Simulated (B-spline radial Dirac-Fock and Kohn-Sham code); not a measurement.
# 3p3/2 emission of Bk⁺

System: the Bk⁺ ion in the configuration 1s2 2s2 2p6 3s2 3p6 3d10 4s2 4p6 4d10 4f14 5s2 5p6 5d10 5f9 6s2 6p6 7s1.

Method: a relativistic independent-particle model: LDA orbitals of the hole state, radiative multipoles to third order, Auger rates from the Coulomb interaction with a continuum orbital, Dirac-Fock energies. Computed with a radial atomic solver.

```tsv
line	multipole	energy (eV)	rate (s⁻¹)	share (%)
M3-M4	E1	629.8	2.73e+11	0.0932
M3-M5	E1	855.6	6.62e+12	2.26
M3-N1	E1	3230.0	4.59e+13	15.7
M3-N2	E2	3416.8	1.67e+11	0.0569
M3-N3	E2	3730.5	1.42e+11	0.0484
M3-N4	E1	4025.5	2.14e+13	7.30
Mγ	E1	4082.1	1.58e+14	54.0
M3-N6	E2	4472.3	4.35e+11	0.148
M3-N7	E2	4487.2	2.59e+12	0.884
M3-O1	E1	4580.0	1.21e+13	4.13
M3-O4	E1	4849.7	4.94e+12	1.69
M3-O5	E1	4861.4	3.74e+13	12.8
M3-P1	E1	–	2.43e+12	0.829
M3-O7	E2	4983.5	1.38e+11	0.0471
M3-Q1	E1	4984.8	1.75e+11	0.0596
```

The listed lines hold 100.0 % of the radiative rate. A dash stands for an energy that rests on an unreliable hole state. The radiative width is 0.193 eV in the length form and 0.192 eV in the velocity form; the two differ because the transition energies are not eigenvalue differences of the potential that gave the orbitals.
